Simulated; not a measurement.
def2 core potentials replace the inner electrons of Sn.

Species: C8H20F3N3Sn, SMILES `C[N](C)[Sn]([CH2]C(F)(F)F)([N](C)C)[N](C)C` (charge 0, multiplicity 1).

Calculation: PBE0-D3(BJ)/def2-SVP. No frequencies were computed at this level.

Input:
```yaml
crystal:
  periodic: [false, false, false]
  atoms:
    - { symbol: C, position_ang: [1.004641, 0.099386, 2.817749] }
    - { symbol: N, position_ang: [0.091543, -0.587244, 1.934694] }
    - { symbol: C, position_ang: [-1.208003, -0.724865, 2.550153] }
    - { symbol: Sn, position_ang: [0.025759, 0.167067, -0.108398] }
    - { symbol: C, position_ang: [-0.728273, 2.329605, -0.539543] }
    - { symbol: C, position_ang: [-1.788783, 2.621553, 0.455863] }
    - { symbol: F, position_ang: [-1.338577, 2.551419, 1.723712] }
    - { symbol: F, position_ang: [-2.309868, 3.863197, 0.332768] }
    - { symbol: F, position_ang: [-2.830633, 1.782884, 0.384658] }
    - { symbol: N, position_ang: [-1.426457, -1.152945, -0.923855] }
    - { symbol: C, position_ang: [-1.907106, -0.820153, -2.244568] }
    - { symbol: C, position_ang: [-1.059178, -2.550094, -0.858503] }
    - { symbol: N, position_ang: [1.855161, -0.084834, -1.253722] }
    - { symbol: C, position_ang: [2.679425, -1.195176, -0.844098] }
    - { symbol: C, position_ang: [2.660555, 1.085726, -1.504497] }
    - { symbol: H, position_ang: [1.964993, 0.238224, 2.321556] }
    - { symbol: H, position_ang: [1.161791, -0.526293, 3.700415] }
    - { symbol: H, position_ang: [0.628108, 1.071551, 3.15435] }
    - { symbol: H, position_ang: [-1.911635, -1.137732, 1.830856] }
    - { symbol: H, position_ang: [-1.59844, 0.220413, 2.938571] }
    - { symbol: H, position_ang: [-1.111271, -1.421793, 3.387106] }
    - { symbol: H, position_ang: [0.07441, 3.050858, -0.408511] }
    - { symbol: H, position_ang: [-1.142625, 2.416437, -1.538904] }
    - { symbol: H, position_ang: [-2.199777, 0.226973, -2.27661] }
    - { symbol: H, position_ang: [-2.793605, -1.426133, -2.446157] }
    - { symbol: H, position_ang: [-1.171798, -1.0179, -3.032919] }
    - { symbol: H, position_ang: [-1.962578, -3.147657, -1.00515] }
    - { symbol: H, position_ang: [-0.333019, -2.835928, -1.628557] }
    - { symbol: H, position_ang: [-0.65009, -2.774938, 0.125327] }
    - { symbol: H, position_ang: [3.330778, -0.958042, 0.005117] }
    - { symbol: H, position_ang: [3.314607, -1.482912, -1.686457] }
    - { symbol: H, position_ang: [2.05182, -2.043541, -0.580495] }
    - { symbol: H, position_ang: [3.302502, 0.879326, -2.365683] }
    - { symbol: H, position_ang: [2.018523, 1.927989, -1.755309] }
    - { symbol: H, position_ang: [3.3071, 1.355471, -0.660758] }
basis:
  gaussian: { orbitals: def2-svp }
hamiltonian:
  xc: pbe0
  dispersion: d3bj
relax:
  max_steps: 150
```

Output:

```
[...]
relax step  15: F+E_penalty+E_count = -27036.16193056 eV  Δ(F+E_penalty+E_count) = -6.439e-3 eV  max|allowed force component| = 6.143e-2 eV/Å  Δτ_max = 0.0925 Å  (31 SCF iters, accepted)
these checks for a lower state are left out or cut short: starts, cluster_reference, orbital_swaps, neighbouring_geometries, increment
3714 factors; integrals over basis functions are off by at most 3.6e-4 eV
mean field -27035.21495718 eV, -993.5258245496 hartree, gradient 2.5e-5 eV, S^2 0.000000; 0 other end points of the search recorded, 0 dependent functions left out
reference -27035.21499567 eV, -993.5258259641 hartree; 69, 69 occupied and 253, 253 virtual orbitals, 3714 factors
relax step  16: F+E_penalty+E_count = -27036.16694528 eV  Δ(F+E_penalty+E_count) = -5.015e-3 eV  max|allowed force component| = 1.425e-1 eV/Å  Δτ_max = 0.1716 Å  (30 SCF iters, accepted)
these checks for a lower state are left out or cut short: starts, cluster_reference, orbital_swaps, neighbouring_geometries, increment
3714 factors; integrals over basis functions are off by at most 3.7e-4 eV
mean field evaluation 128: about -27035.2177 eV, gradient 1.6e-4 eV
mean field -27035.21770080 eV, -993.5259253758 hartree, gradient 1.7e-5 eV, S^2 0.000000; 0 other end points of the search recorded, 0 dependent functions left out
reference -27035.21773930 eV, -993.5259267906 hartree; 69, 69 occupied and 253, 253 virtual orbitals, 3714 factors
relax step  17: F+E_penalty+E_count = -27036.16952557 eV  Δ(F+E_penalty+E_count) = -2.580e-3 eV  max|allowed force component| = 7.968e-2 eV/Å  Δτ_max = 0.0551 Å  (31 SCF iters, accepted)
these checks for a lower state are left out or cut short: starts, cluster_reference, orbital_swaps, neighbouring_geometries, increment
3714 factors; integrals over basis functions are off by at most 3.7e-4 eV
mean field -27035.21958544 eV, -993.5259946349 hartree, gradient 1.7e-5 eV, S^2 0.000000; 0 other end points of the search recorded, 0 dependent functions left out
reference -27035.21962388 eV, -993.5259960474 hartree; 69, 69 occupied and 253, 253 virtual orbitals, 3714 factors
relax step  18: F+E_penalty+E_count = -27036.17181411 eV  Δ(F+E_penalty+E_count) = -2.289e-3 eV  max|allowed force component| = 2.519e-2 eV/Å  Δτ_max = 0.0763 Å  (31 SCF iters, accepted)
these checks for a lower state are left out or cut short: starts, cluster_reference, orbital_swaps, neighbouring_geometries, increment
3714 factors; integrals over basis functions are off by at most 3.9e-4 eV
mean field -27035.22106225 eV, -993.5260489067 hartree, gradient 1.8e-5 eV, S^2 0.000000; 0 other end points of the search recorded, 0 dependent functions left out
reference -27035.22110062 eV, -993.5260503168 hartree; 69, 69 occupied and 253, 253 virtual orbitals, 3714 factors
relax step  19: F+E_penalty+E_count = -27036.17281678 eV  Δ(F+E_penalty+E_count) = -1.003e-3 eV  max|allowed force component| = 2.926e-2 eV/Å  Δτ_max = 0.0858 Å  (31 SCF iters, accepted)
these checks for a lower state are left out or cut short: starts, cluster_reference, orbital_swaps, neighbouring_geometries, increment
3714 factors; integrals over basis functions are off by at most 3.9e-4 eV
mean field -27035.22120810 eV, -993.5260542664 hartree, gradient 1.7e-5 eV, S^2 0.000000; 0 other end points of the search recorded, 0 dependent functions left out
reference -27035.22124644 eV, -993.5260556755 hartree; 69, 69 occupied and 253, 253 virtual orbitals, 3714 factors
relax step  20: F+E_penalty+E_count = -27036.17318250 eV  Δ(F+E_penalty+E_count) = -3.657e-4 eV  max|allowed force component| = 2.538e-2 eV/Å  Δτ_max = 0.0239 Å  (32 SCF iters, accepted)
these checks for a lower state are left out or cut short: starts, cluster_reference, orbital_swaps, neighbouring_geometries, increment
3714 factors; integrals over basis functions are off by at most 3.8e-4 eV
mean field -27035.22166029 eV, -993.5260708843 hartree, gradient 1.7e-5 eV, S^2 0.000000; 0 other end points of the search recorded, 0 dependent functions left out
reference -27035.22169863 eV, -993.5260722931 hartree; 69, 69 occupied and 253, 253 virtual orbitals, 3714 factors
relax step  21: F+E_penalty+E_count = -27036.17353036 eV  Δ(F+E_penalty+E_count) = -3.479e-4 eV  max|allowed force component| = 2.677e-2 eV/Å  Δτ_max = 0.0313 Å  (32 SCF iters, accepted)
these checks for a lower state are left out or cut short: starts, cluster_reference, orbital_swaps, neighbouring_geometries, increment
3714 factors; integrals over basis functions are off by at most 3.8e-4 eV
mean field evaluation 160: about -27035.0663 eV, gradient 1.6e0 eV
mean field -27035.22187072 eV, -993.5260786175 hartree, gradient 1.7e-5 eV, S^2 0.000000; 0 other end points of the search recorded, 0 dependent functions left out
reference -27035.22190903 eV, -993.5260800254 hartree; 69, 69 occupied and 253, 253 virtual orbitals, 3714 factors
relax step  22: F+E_penalty+E_count = -27036.17368969 eV  Δ(F+E_penalty+E_count) = -1.593e-4 eV  max|allowed force component| = 6.073e-3 eV/Å  Δτ_max = 0.0323 Å  (32 SCF iters, accepted)
these checks for a lower state are left out or cut short: starts, cluster_reference, orbital_swaps, neighbouring_geometries, increment
3714 factors; integrals over basis functions are off by at most 3.8e-4 eV
mean field -27035.22200912 eV, -993.5260837037 hartree, gradient 1.7e-5 eV, S^2 0.000000; 0 other end points of the search recorded, 0 dependent functions left out
reference -27035.22204743 eV, -993.5260851112 hartree; 69, 69 occupied and 253, 253 virtual orbitals, 3714 factors
relax step  23: F+E_penalty+E_count = -27036.17374761 eV  Δ(F+E_penalty+E_count) = -5.792e-5 eV  max|allowed force component| = 5.050e-3 eV/Å  Δτ_max = 0.0134 Å  (25 SCF iters, accepted)
these checks for a lower state are left out or cut short: starts, cluster_reference, orbital_swaps, neighbouring_geometries, increment
3714 factors; integrals over basis functions are off by at most 3.7e-4 eV
mean field -27035.22212976 eV, -993.5260881371 hartree, gradient 1.7e-5 eV, S^2 0.000000; 0 other end points of the search recorded, 0 dependent functions left out
reference -27035.22216805 eV, -993.5260895441 hartree; 69, 69 occupied and 253, 253 virtual orbitals, 3714 factors
relax step  24: F+E_penalty+E_count = -27036.17380980 eV  Δ(F+E_penalty+E_count) = -6.219e-5 eV  max|allowed force component| = 7.182e-3 eV/Å  Δτ_max = 0.0179 Å  (32 SCF iters, accepted)
these checks for a lower state are left out or cut short: starts, cluster_reference, orbital_swaps, neighbouring_geometries, increment
3714 factors; integrals over basis functions are off by at most 3.7e-4 eV
mean field -27035.22207806 eV, -993.5260862371 hartree, gradient 1.6e-5 eV, S^2 0.000000; 0 other end points of the search recorded, 0 dependent functions left out
reference -27035.22211633 eV, -993.5260876434 hartree; 69, 69 occupied and 253, 253 virtual orbitals, 3714 factors
relax step  25: F+E_penalty+E_count = -27036.17385462 eV  Δ(F+E_penalty+E_count) = -4.482e-5 eV  max|allowed force component| = 1.277e-2 eV/Å  Δτ_max = 0.0180 Å  (32 SCF iters, accepted)
these checks for a lower state are left out or cut short: starts, cluster_reference, orbital_swaps, neighbouring_geometries, increment
3714 factors; integrals over basis functions are off by at most 3.7e-4 eV
mean field evaluation 192: about -27035.2221 eV, gradient 1.7e-5 eV
mean field -27035.22206429 eV, -993.5260857312 hartree, gradient 1.6e-5 eV, S^2 0.000000; 0 other end points of the search recorded, 0 dependent functions left out
reference -27035.22210255 eV, -993.5260871371 hartree; 69, 69 occupied and 253, 253 virtual orbitals, 3714 factors
relax step  26: F+E_penalty+E_count = -27036.17388711 eV  Δ(F+E_penalty+E_count) = -3.249e-5 eV  max|allowed force component| = 1.835e-2 eV/Å  Δτ_max = 0.0165 Å  (32 SCF iters, accepted)
these checks for a lower state are left out or cut short: starts, cluster_reference, orbital_swaps, neighbouring_geometries, increment
3714 factors; integrals over basis functions are off by at most 3.7e-4 eV
mean field -27035.22175507 eV, -993.5260743674 hartree, gradient 1.6e-5 eV, S^2 0.000000; 0 other end points of the search recorded, 0 dependent functions left out
reference -27035.22179331 eV, -993.5260757726 hartree; 69, 69 occupied and 253, 253 virtual orbitals, 3714 factors
relax step  27: F+E_penalty+E_count = -27036.17390106 eV  Δ(F+E_penalty+E_count) = -1.395e-5 eV  max|allowed force component| = 1.915e-2 eV/Å  Δτ_max = 0.0233 Å  (32 SCF iters, accepted)
these checks for a lower state are left out or cut short: starts, cluster_reference, orbital_swaps, neighbouring_geometries, increment
3714 factors; integrals over basis functions are off by at most 3.7e-4 eV
mean field -27035.22184829 eV, -993.5260777929 hartree, gradient 2.0e-5 eV, S^2 0.000000; 0 other end points of the search recorded, 0 dependent functions left out
reference -27035.22188653 eV, -993.5260791983 hartree; 69, 69 occupied and 253, 253 virtual orbitals, 3714 factors
relax step  28: F+E_penalty+E_count = -27036.17392955 eV  Δ(F+E_penalty+E_count) = -2.849e-5 eV  max|allowed force component| = 1.584e-2 eV/Å  Δτ_max = 0.0074 Å  (25 SCF iters, accepted)
these checks for a lower state are left out or cut short: starts, cluster_reference, orbital_swaps, neighbouring_geometries, increment
3714 factors; integrals over basis functions are off by at most 3.7e-4 eV
mean field -27035.22190134 eV, -993.5260797427 hartree, gradient 6.1e-6 eV, S^2 0.000000; 0 other end points of the search recorded, 0 dependent functions left out
reference -27035.22193958 eV, -993.5260811481 hartree; 69, 69 occupied and 253, 253 virtual orbitals, 3714 factors
relax step  29: F+E_penalty+E_count = -27036.17393802 eV  Δ(F+E_penalty+E_count) = -8.468e-6 eV  max|allowed force component| = 7.437e-3 eV/Å  Δτ_max = 0.0023 Å  (25 SCF iters, accepted)
3714 factors; integrals over basis functions are off by at most 3.7e-4 eV
mean field evaluation 224: about -27035.2219 eV, gradient 1.3e-2 eV
mean field -27035.22190134 eV, -993.5260797427 hartree, gradient 6.1e-6 eV, S^2 0.000000; 1 other end points of the search recorded, 0 dependent functions left out
reference -27035.22193958 eV, -993.5260811481 hartree; 69, 69 occupied and 253, 253 virtual orbitals, 3714 factors
Total energy: -27036.17397626 eV, -993.5610678506 hartree
Atom 0 at     0.908034     0.146494     2.769959 Å, force    -0.000186     0.000008    -0.000808 eV/Å
Atom 1 at     0.015708    -0.462306     1.817086 Å, force     0.000084    -0.000161    -0.000592 eV/Å
Atom 2 at    -1.228233    -0.921133     2.381431 Å, force     0.000005    -0.000347     0.000043 eV/Å
Atom 3 at     0.029618     0.210228    -0.093104 Å, force     0.000426     0.001534     0.001896 eV/Å
Atom 4 at    -0.606427     2.250059    -0.467194 Å, force    -0.000966     0.000857    -0.002015 eV/Å
Atom 5 at    -1.742234     2.660440     0.415131 Å, force    -0.003417    -0.004965     0.005118 eV/Å
Atom 6 at    -1.407804     2.606253     1.712917 Å, force    -0.002354     0.001085    -0.007437 eV/Å
Atom 7 at    -2.155125     3.909979     0.171440 Å, force     0.000523    -0.002206     0.001004 eV/Å
Atom 8 at    -2.809930     1.860053     0.252281 Å, force     0.006149     0.004989     0.000873 eV/Å
Atom 9 at    -1.208085    -1.084176    -1.056865 Å, force    -0.000499     0.000169    -0.000555 eV/Å
Atom 10 at    -2.112064    -0.657079    -2.088625 Å, force     0.000803     0.000053     0.000510 eV/Å
Atom 11 at    -0.796476    -2.459979    -1.155988 Å, force     0.000531     0.000711     0.000103 eV/Å
Atom 12 at     2.012436     0.149004    -0.556099 Å, force     0.000053    -0.000163     0.000084 eV/Å
Atom 13 at     2.754545    -1.044784    -0.242968 Å, force     0.000542    -0.000315    -0.000229 eV/Å
Atom 14 at     2.521134     0.870638    -1.689917 Å, force    -0.000518    -0.000401    -0.000041 eV/Å
Atom 15 at     1.835601     0.474764     2.274640 Å, force     0.000076     0.000152     0.000154 eV/Å
Atom 16 at     1.193298    -0.578883     3.556492 Å, force    -0.000006    -0.000069     0.000055 eV/Å
Atom 17 at     0.467275     1.027021     3.283922 Å, force    -0.000042     0.000152    -0.000106 eV/Å
Atom 18 at    -1.872579    -1.339421     1.592918 Å, force    -0.000156    -0.000128    -0.000042 eV/Å
Atom 19 at    -1.798574    -0.117696     2.893701 Å, force     0.000115     0.000109    -0.000062 eV/Å
Atom 20 at    -1.047246    -1.719383     3.127198 Å, force    -0.000141    -0.000061     0.000066 eV/Å
Atom 21 at     0.248678     2.913518    -0.277491 Å, force    -0.000485    -0.001952    -0.000156 eV/Å
Atom 22 at    -0.909297     2.364525    -1.517099 Å, force     0.000040     0.001176     0.001293 eV/Å
Atom 23 at    -2.459776     0.371197    -1.907918 Å, force    -0.000031    -0.000121    -0.000049 eV/Å
Atom 24 at    -3.017127    -1.295583    -2.098577 Å, force     0.000087     0.000097     0.000014 eV/Å
Atom 25 at    -1.681318    -0.699337    -3.112978 Å, force    -0.000234    -0.000063     0.000657 eV/Å
Atom 26 at    -1.675571    -3.133812    -1.140540 Å, force     0.000125     0.000062    -0.000085 eV/Å
Atom 27 at    -0.229131    -2.691686    -2.083378 Å, force    -0.000216     0.000063     0.000188 eV/Å
Atom 28 at    -0.163465    -2.739913    -0.298565 Å, force    -0.000174    -0.000182    -0.000364 eV/Å
Atom 29 at     3.806040    -0.799741     0.005244 Å, force     0.000173     0.000112     0.000092 eV/Å
Atom 30 at     2.783646    -1.779652    -1.076528 Å, force     0.000077    -0.000065     0.000058 eV/Å
Atom 31 at     2.319046    -1.548876     0.634006 Å, force    -0.000180    -0.000203     0.000393 eV/Å
Atom 32 at     2.515045     0.284485    -2.634769 Å, force    -0.000017    -0.000096    -0.000119 eV/Å
Atom 33 at     1.940703     1.789980    -1.871201 Å, force    -0.000216     0.000265    -0.000040 eV/Å
Atom 34 at     3.569656     1.184700    -1.518358 Å, force     0.000033    -0.000097     0.000100 eV/Å
Dipole moment:     0.277240    -0.061518    -0.346145 e Å
```

Cost: very roughly 30 core-minutes.
